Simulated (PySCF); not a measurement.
B2(mu-H)2(H)4 (B2H6), SMILES B.B (of the two monomers; the molecule is their bridged dimer), neutral, multiplicity 1. Atoms are numbered in the order given.

```xyz
8

B      0.0000     0.0000     0.8791
B      0.0000     0.0000    -0.8791
H      0.9741     0.0000     0.0000
H      0.0000     1.0363     1.4565
H      0.0000    -1.0363     1.4565
H     -0.9741     0.0000     0.0000
H      0.0000     1.0363    -1.4565
H      0.0000    -1.0363    -1.4565
```
Charge 0, spin multiplicity 1.

Coordinates come from a B3LYP-D3(BJ)/def2-TZVP optimisation. The isomer is the one that the SMILES or the coordinates give; other isomers of the formula were not compared.

Two levels are set side by side: PBE/pcSseg-2 (PySCF) and B3LYP/pcSseg-2 (PySCF). GIAO shifts against BF3 (¹¹B), TMS (¹H) at the same level; non-relativistic, no solvent, atoms listed together averaged. Differences are taken from unrounded values.

```csv
quantity,PBE
"δ(¹¹B) of B1, B2 (ppm)",8.7
"δ(¹H) of H3, H6 (ppm)",-0.68
"δ(¹H) of H4, H5, H7, H8 (ppm)",4.76
```

Task: These are the PBE values. What does B3LYP give? (Estimate from the structure and the level; the computed values follow.)

Result: 
```
quantity                       B3LYP  PBE minus B3LYP
-----------------------------  -----  ---------------
δ(¹¹B) of B1, B2 (ppm)           7.5              1.2
δ(¹H) of H3, H6 (ppm)          -0.81             0.13
δ(¹H) of H4, H5, H7, H8 (ppm)   4.43             0.33
```

Rough cost on one machine, each run with all the roots and properties that it gave: B3LYP against PBE within a factor of 2.
